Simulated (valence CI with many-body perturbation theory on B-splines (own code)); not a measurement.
# Basis-set convergence for Pa51+

Computed by configuration interaction combined with many-body perturbation theory (CI+MBPT): four valence electrons over a frozen Dirac-Fock core [Kr], radial functions for each j: 7 s, 7 p, 8 d, 6 f, 4 g, 1 h, with the one-electron correlation potential Σ1 (screened to all orders), the two-electron term Σ2, the three-electron term Σ3, Breit, model QED; selected single and double excitations, second order for the rest, scaled by the run's own slope (own B-spline code, finite nucleus).

No measured spectrum was set against this ion. As an estimate, large intervals hold to a few tenths of a per cent, small ones and those within an open d or f shell to about a per cent. The list stops below the first excitations out of the core. Only levels of the ground parity were solved; by the run's estimate the other parity begins above the list, which can be wrong where configurations are misplaced.

The reference run has the lowest level (4d3/2^4) J=0 and an ionisation energy of 2969.40 eV. Its largest variational space holds 18371 state functions.

Levels are named by their leading jj configuration (3d3/2^4 stands for four electrons in 3d with j = 3/2), which in mixed levels can hold well under half, so a name can repeat and another be missing. Letters in brackets count levels of one name in rising energy.

Changed runs:
A. basis 6 s, 6 p, 5 d, 5 f, 1 g
B. basis 5 s, 5 p, 4 d, 4 f

Excitation energies of the reference run in cm⁻¹, and shifts in cm⁻¹:

| Level | Reference | A | B |
| --- | --- | --- | --- |
| (4d3/2^3 4d5/2) J=1 | 403592 | -256 | -529 |
| (4d3/2^3 4d5/2) J=4 | 457535 | -26 | +240 |
| (4d3/2^3 4d5/2) J=2 | 470494 | -94 | +375 |
| (4d3/2^3 4d5/2) J=3 | 483114 | -63 | +474 |
| (4d3/2^2 4d5/2^2) J=2 [a] | 843587 | -312 | -388 |
| (4d3/2^2 4d5/2^2) J=0 [a] | 844715 | -293 | -666 |
| (4d3/2^2 4d5/2^2) J=4 [a] | 860053 | -252 | -300 |
| (4d3/2^2 4d5/2^2) J=3 [a] | 865539 | -297 | -256 |
| (4d3/2^2 4d5/2^2) J=5 | 884002 | -151 | +128 |
| (4d3/2^2 4d5/2^2) J=6 | 899477 | -56 | +400 |
| (4d3/2^2 4d5/2^2) J=1 | 903644 | -153 | +370 |
| (4d3/2^2 4d5/2^2) J=3 [b] | 915099 | -88 | +609 |
| Ionisation energy (eV) | 2969.40 | -0.07 | -0.15 |

Cost: 3 timed runs behind this took 50 to 84 s of wall time each, on one thread of Arm Neoverse N1. The hosts were shared with other jobs, which can slow a run.
